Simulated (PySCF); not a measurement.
W(C(NH2)Me)(CO)5, C7H5NO5W (singlet state).
Bonds: W1–C2, W1–C10, W1–C12, W1–C14, W1–C16, W1–C18, C2–C3, C2–N4, C10–O11, C12–O13, C14–O15, C16–O17, C18–O19. Hydrogens: H5, H6, H7 on C3; H8, H9 on N4.

Computed with PySCF 2.14.0, PBE0-D3(BJ)/def2-SVP geometry optimisation, gas phase, def2 core potentials past Kr.

Problem. List the bond lengths and angles at this level.

Solution. 
```
                    bond  length (Å)
                   W1–C2       2.213
                  W1–C10       2.048
          W1–C12, W1–C14       2.062
          W1–C16, W1–C18       2.056
                   C2–C3       1.496
                   C2–N4       1.315
     C3–H5, C3–H6, C3–H7       1.102
            N4–H8, N4–H9       1.017
                 C10–O11       1.148
C12–O13 and 3 like bonds       1.148
```

Bonds in one row agree within 0.01 Å and their mean is given. A selection of angles:
```
     angle  degrees
 C2–W1–C10    179.3
 C2–W1–C12     88.2
 C2–W1–C14     89.2
 C2–W1–C16     91.2
C10–W1–C12     91.3
C10–W1–C16     89.3
C12–W1–C14    177.4
C12–W1–C16     90.4
  W1–C2–C3    123.0
  W1–C2–N4    123.7
  C3–C2–N4    113.2
  C2–C3–H5    109.2
  C2–C3–H7    114.3
  H5–C3–H6    105.8
  H5–C3–H7    108.8
  C2–N4–H8    120.6
  C2–N4–H9    122.6
  H8–N4–H9    116.8
W1–C10–O11    179.8
W1–C12–O13    178.4
W1–C14–O15    178.8
```

Of the pairs four or more bonds apart, H7···H9 is among the closest relative to their van der Waals radii: 2.17 Å, 90 % of the sum of Bondi's values. N4 (nitrogen bonded to C and 2 H) is planar (angles 122.6°, 120.6° and 116.8°, sum 360.0°, 0.00 Å off the plane of its three neighbours). W1 (tungsten bonded to 6 C) is octahedral (the three widest angles are 179.3°, 178.4° and 177.4°, the others run from 88.2° to 91.3°). All 5 C–O bonds measure 1.147 to 1.150 Å. The C–W distances run from 2.048 Å (W1–C10) to 2.213 Å (W1–C2), a spread of 0.165 Å.

Point group: C1 (no symmetry element, even within 0.4 Å). No frequency check.

The PBE0-D3(BJ)/def2-SVP geometry optimisation behind this (19 atoms in its input) took 4 min of wall time on 2 threads of Intel Xeon 6975P-C, with a peak memory of 1.5 GiB. The host was shared with other jobs, which can slow a run.
